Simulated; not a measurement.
Relaxation of Li(OH) (intended: SMILES [Li][OH]; all coordinates scaled by 1.25). Method: frozen-core CCSD(T)/def2-TZVP, restricted.

Input:
```yaml
crystal:
  periodic: [false, false, false]
  atoms:
    - { symbol: Li, position_ang: [-1.0325, -0.9602, -0.8878] }
    - { symbol: O, position_ang: [0.1538, 0.1286, 0.1311] }
    - { symbol: H, position_ang: [0.8788, 0.8316, 0.7566] }
basis:
  gaussian: { orbitals: def2-TZVP }
correlation:
  method: ccsd_t
scf:
  omitted_lower_state_checks: [cluster_reference, increment]
magnetization:
  spin_polarized: false
relax:
  f_tol: 0.004
  max_steps: 150
  escape_saddle: false
```

Output:

```
[...]
perturbative tasks: 64 of 224
perturbative tasks: 96 of 224
perturbative tasks: 128 of 224
perturbative tasks: 160 of 224
perturbative tasks: 192 of 224
perturbative correction -0.22368142 eV, -0.0082201407 hartree
the calculation of the forces begins
relax step   4: F+E_penalty+E_count = -2265.62222684 eV  Δ(F+E_penalty+E_count) = -1.480e-1 eV  max|allowed force component| = 2.131e-1 eV/Å  Δτ_max = 0.0691 Å  (35 SCF iters, accepted)
these checks for a lower state are left out or cut short: starts, cluster_reference, orbital_swaps, neighbouring_geometries, increment
integrals: 0.01 GiB planned
438 factors; integrals over basis functions are off by at most 3.9e-4 eV
mean field: 0.06 GiB planned
mean field -2257.22904992 eV, -82.9516375796 hartree, gradient 2.9e-6 eV, S^2 0.000000; 0 other end points of the search recorded, 0 dependent functions left out
1 core orbitals not correlated
reference -2257.22904992 eV, -82.9516375796 hartree; 5, 5 occupied and 45, 45 virtual orbitals, 438 factors
densities: 0.10 GiB planned
second order -8.03374799 eV of doubles, -0.00000000 eV of singles
coupled cluster: 0.09 GiB planned
cycle   1  -7.97022556 eV  change    6.4e-2 eV  update   6.2e-2  0.06 s
cycle   2  -8.12388921 eV  change   -1.5e-1 eV  update   2.0e-2  0.05 s
cycle   3  -8.17647388 eV  change   -5.3e-2 eV  update   1.0e-2  0.06 s
cycle   4  -8.17296942 eV  change    3.5e-3 eV  update   3.2e-3  0.05 s
cycle   5  -8.17110890 eV  change    1.9e-3 eV  update   1.2e-3  0.05 s
cycle   6  -8.17113062 eV  change   -2.2e-5 eV  update   5.2e-4  0.05 s
cycle   7  -8.17108519 eV  change    4.5e-5 eV  update   1.4e-4  0.05 s
cycle   8  -8.17100981 eV  change    7.5e-5 eV  update   4.0e-5  0.05 s
cycle   9  -8.17099603 eV  change    1.4e-5 eV  update   1.1e-5  0.04 s
cycle  10  -8.17099392 eV  change    2.1e-6 eV  update   2.3e-6  0.04 s
perturbative tasks: 0 of 224
perturbative tasks: 32 of 224
perturbative tasks: 64 of 224
perturbative tasks: 96 of 224
perturbative tasks: 128 of 224
perturbative tasks: 160 of 224
perturbative tasks: 192 of 224
perturbative correction -0.22305932 eV, -0.0081972789 hartree
the calculation of the forces begins
relax step   5: F+E_penalty+E_count = -2265.62310316 eV  Δ(F+E_penalty+E_count) = -8.763e-4 eV  max|allowed force component| = 1.469e-2 eV/Å  Δτ_max = 0.0029 Å  (32 SCF iters, accepted)
these checks for a lower state are left out or cut short: starts, cluster_reference, orbital_swaps, neighbouring_geometries, increment
integrals: 0.01 GiB planned
438 factors; integrals over basis functions are off by at most 3.9e-4 eV
mean field: 0.06 GiB planned
mean field -2257.22948780 eV, -82.9516536716 hartree, gradient 2.3e-6 eV, S^2 0.000000; 0 other end points of the search recorded, 0 dependent functions left out
1 core orbitals not correlated
reference -2257.22948780 eV, -82.9516536716 hartree; 5, 5 occupied and 45, 45 virtual orbitals, 438 factors
densities: 0.10 GiB planned
second order -8.03326883 eV of doubles, -0.00000000 eV of singles
coupled cluster: 0.09 GiB planned
cycle   1  -7.96998273 eV  change    6.3e-2 eV  update   6.2e-2  0.06 s
cycle   2  -8.12357900 eV  change   -1.5e-1 eV  update   2.0e-2  0.06 s
cycle   3  -8.17612562 eV  change   -5.3e-2 eV  update   1.0e-2  0.05 s
cycle   4  -8.17261553 eV  change    3.5e-3 eV  update   3.2e-3  0.05 s
cycle   5  -8.17075968 eV  change    1.9e-3 eV  update   1.2e-3  0.05 s
cycle   6  -8.17078198 eV  change   -2.2e-5 eV  update   5.1e-4  0.05 s
cycle   7  -8.17073622 eV  change    4.6e-5 eV  update   1.4e-4  0.05 s
cycle   8  -8.17066118 eV  change    7.5e-5 eV  update   4.0e-5  0.05 s
cycle   9  -8.17064759 eV  change    1.4e-5 eV  update   1.1e-5  0.06 s
cycle  10  -8.17064555 eV  change    2.0e-6 eV  update   2.3e-6  0.05 s
perturbative tasks: 0 of 224
perturbative tasks: 32 of 224
perturbative tasks: 64 of 224
perturbative tasks: 96 of 224
perturbative tasks: 128 of 224
perturbative tasks: 160 of 224
perturbative tasks: 192 of 224
perturbative correction -0.22299898 eV, -0.0081950615 hartree
the calculation of the forces begins
relax step   6: F+E_penalty+E_count = -2265.62313234 eV  Δ(F+E_penalty+E_count) = -2.918e-5 eV  max|allowed force component| = 1.038e-2 eV/Å  Δτ_max = 0.0008 Å  (29 SCF iters, accepted)
these checks for a lower state are left out or cut short: starts, cluster_reference, orbital_swaps, neighbouring_geometries, increment
integrals: 0.01 GiB planned
438 factors; integrals over basis functions are off by at most 3.9e-4 eV
mean field: 0.06 GiB planned
mean field evaluation 64: about -2257.2295 eV, gradient 1.6e-2 eV
mean field -2257.22953344 eV, -82.9516553488 hartree, gradient 4.4e-6 eV, S^2 0.000000; 0 other end points of the search recorded, 0 dependent functions left out
1 core orbitals not correlated
reference -2257.22953344 eV, -82.9516553488 hartree; 5, 5 occupied and 45, 45 virtual orbitals, 438 factors
densities: 0.10 GiB planned
second order -8.03333922 eV of doubles, -0.00000000 eV of singles
coupled cluster: 0.09 GiB planned
cycle   1  -7.97003261 eV  change    6.3e-2 eV  update   6.2e-2  0.06 s
cycle   2  -8.12363637 eV  change   -1.5e-1 eV  update   2.0e-2  0.05 s
cycle   3  -8.17618540 eV  change   -5.3e-2 eV  update   1.0e-2  0.05 s
cycle   4  -8.17267472 eV  change    3.5e-3 eV  update   3.2e-3  0.06 s
cycle   5  -8.17081924 eV  change    1.9e-3 eV  update   1.2e-3  0.05 s
cycle   6  -8.17084158 eV  change   -2.2e-5 eV  update   5.1e-4  0.05 s
cycle   7  -8.17079572 eV  change    4.6e-5 eV  update   1.4e-4  0.05 s
cycle   8  -8.17072082 eV  change    7.5e-5 eV  update   4.0e-5  0.05 s
cycle   9  -8.17070721 eV  change    1.4e-5 eV  update   1.0e-5  0.06 s
cycle  10  -8.17070521 eV  change    2.0e-6 eV  update   2.0e-6  0.05 s
perturbative tasks: 0 of 224
perturbative tasks: 32 of 224
perturbative tasks: 64 of 224
perturbative tasks: 96 of 224
perturbative tasks: 128 of 224
perturbative tasks: 160 of 224
perturbative tasks: 192 of 224
perturbative correction -0.22300375 eV, -0.0081952367 hartree
the calculation of the forces begins
relax step   7: F+E_penalty+E_count = -2265.62324240 eV  Δ(F+E_penalty+E_count) = -1.101e-4 eV  max|allowed force component| = 6.196e-4 eV/Å  Δτ_max = 0.0087 Å  (33 SCF iters, accepted)
these checks for a lower state are left out or cut short: cluster_reference, increment
integrals: 0.01 GiB planned
438 factors; integrals over basis functions are off by at most 3.9e-4 eV
mean field: 0.06 GiB planned
mean field -2257.22953344 eV, -82.9516553488 hartree, gradient 4.4e-6 eV, S^2 0.000000; 1 other end points of the search recorded, 0 dependent functions left out
1 core orbitals not correlated
reference -2257.22953344 eV, -82.9516553488 hartree; 5, 5 occupied and 45, 45 virtual orbitals, 438 factors
densities: 0.10 GiB planned
second order -8.03333922 eV of doubles, -0.00000000 eV of singles
coupled cluster: 0.09 GiB planned
cycle   1  -7.97003261 eV  change    6.3e-2 eV  update   6.2e-2  0.05 s
cycle   2  -8.12363637 eV  change   -1.5e-1 eV  update   2.0e-2  0.05 s
cycle   3  -8.17618540 eV  change   -5.3e-2 eV  update   1.0e-2  0.04 s
cycle   4  -8.17267472 eV  change    3.5e-3 eV  update   3.2e-3  0.05 s
cycle   5  -8.17081924 eV  change    1.9e-3 eV  update   1.2e-3  0.04 s
cycle   6  -8.17084158 eV  change   -2.2e-5 eV  update   5.1e-4  0.04 s
cycle   7  -8.17079572 eV  change    4.6e-5 eV  update   1.4e-4  0.05 s
cycle   8  -8.17072082 eV  change    7.5e-5 eV  update   4.0e-5  0.04 s
cycle   9  -8.17070721 eV  change    1.4e-5 eV  update   1.0e-5  0.04 s
cycle  10  -8.17070521 eV  change    2.0e-6 eV  update   2.0e-6  0.04 s
perturbative tasks: 0 of 224
perturbative tasks: 32 of 224
perturbative tasks: 64 of 224
perturbative tasks: 96 of 224
perturbative tasks: 128 of 224
perturbative tasks: 160 of 224
perturbative tasks: 192 of 224
perturbative correction -0.22300375 eV, -0.0081952367 hartree
the calculation of the forces begins
Total energy: -2265.62324240 eV, -83.2601184636 hartree
Atom 0 at    -0.847073    -0.792004    -0.728687 Å, force     0.000139    -0.000260     0.000091 eV/Å
Atom 1 at     0.129462     0.120438     0.111255 Å, force    -0.000445     0.000620    -0.000306 eV/Å
Atom 2 at     0.717710     0.671566     0.617333 Å, force     0.000306    -0.000360     0.000215 eV/Å
Dipole moment:    -0.563331    -0.525927    -0.484503 e Å
Checks for a lower state left out: cluster_reference, increment
```

Vibrations at the relaxed geometry, end of the output:

```
cycle   7  -8.17191537 eV  change    4.6e-5 eV  update   1.4e-4  0.06 s
cycle   8  -8.17184034 eV  change    7.5e-5 eV  update   4.0e-5  0.05 s
cycle   9  -8.17182662 eV  change    1.4e-5 eV  update   1.1e-5  0.05 s
cycle  10  -8.17182452 eV  change    2.1e-6 eV  update   2.0e-6  0.05 s
perturbative tasks: 0 of 224
perturbative tasks: 32 of 224
perturbative tasks: 64 of 224
perturbative tasks: 96 of 224
perturbative tasks: 128 of 224
perturbative tasks: 160 of 224
perturbative tasks: 192 of 224
perturbative correction -0.22314082 eV, -0.0082002738 hartree
the calculation of the forces begins
Total energy: -2265.62324299 eV, -83.2601184853 hartree
Atom 0 at    -0.847073    -0.792004    -0.728687 Å, force     0.000142    -0.000257     0.000093 eV/Å
Atom 1 at     0.129462     0.120438     0.111255 Å, force    -0.000453     0.000613    -0.000312 eV/Å
Atom 2 at     0.717711     0.671566     0.617332 Å, force     0.000311    -0.000356     0.000219 eV/Å
Dipole moment:    -0.563331    -0.525927    -0.484503 e Å
Vibrations: 377.14 377.24 971.81 3996.85 cm⁻¹, zero-point energy 0.354783 eV
Checks for a lower state left out: cluster_reference, increment
```

Outcome: the intended bonds are there; minimum. Frozen core orbitals: 1, fewer than the noble-gas cores hold. Bonds are judged by distance (1.2 times the sum of covalent radii, 1.32 for bridging hydrogen, 1.5 where pieces are held stiffly; atoms across a flat four-ring of two O, N, S or halogen bridges, and doubly bridged s-block atoms, are not joined).
